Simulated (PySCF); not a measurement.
Species: Mo(C5H4Me)2F2, C12H14F2Mo (singlet state).
SMILES: `C[c-]12->[Mo+2]3456789([F])([F])(<-[cH]([cH]->3[cH]->41)[cH]->52)<-[cH]1[cH]->6[cH]->7[c-]->8(C)[cH]->91`

The closed-shell ground state was solved at several levels (PySCF, density fitting, gas phase). Geometry: PBE0-D3(BJ)/def2-SVP; no solvent, vibrations or thermal averaging. Atoms past krypton carry effective core potentials; spin–orbit coupling is left out.

```tsv
level	basis functions	HOMO (eV)	LUMO (eV)	gap (eV)	dipole (D)
B3LYP/pcSseg-1 (def2-TZVP on Mo)	348	-4.90	-1.01	3.89	4.30
PBE0/pcSseg-1 (def2-TZVP on Mo)	348	-5.10	-0.80	4.30	4.32
```

(1) Estimate the row for PBE0/def2-SVPD, a basis of 432 functions; the other rows only guide the guess.

(2) Over all these levels, which gives the widest orbital gap and which the narrowest?

(3) How far do the dipole and the HOMO energy spread over the levels?

## Answers

(1) HOMO -5.15 eV, LUMO -0.83 eV, gap 4.32 eV, dipole 4.48 D.

(2) PBE0/def2-SVPD (global hybrid, 25 % exact exchange) has the widest, 4.32 eV, and B3LYP/pcSseg-1 (def2-TZVP on Mo) (global hybrid, 20 % exact exchange) the narrowest, 3.89 eV. Functional and basis both differ between the two, so the spread mixes both effects.

(3) The dipole runs from 4.30 to 4.48 D (mean 4.37 D) and the HOMO from -5.15 to -4.90 eV.

Wall-clock times with 29 atoms in the input: B3LYP/pcSseg-1 Mo:def2-TZVP NMR shielding, 80 s; PBE0/pcSseg-1 Mo:def2-TZVP NMR shielding, 1.7 min; TDDFT PBE0/def2-SVPD, 2.7 min. They ran on 2 threads of Intel Xeon 6975P-C. This isn't a like-for-like benchmark. The hosts were shared, so the times are rough.
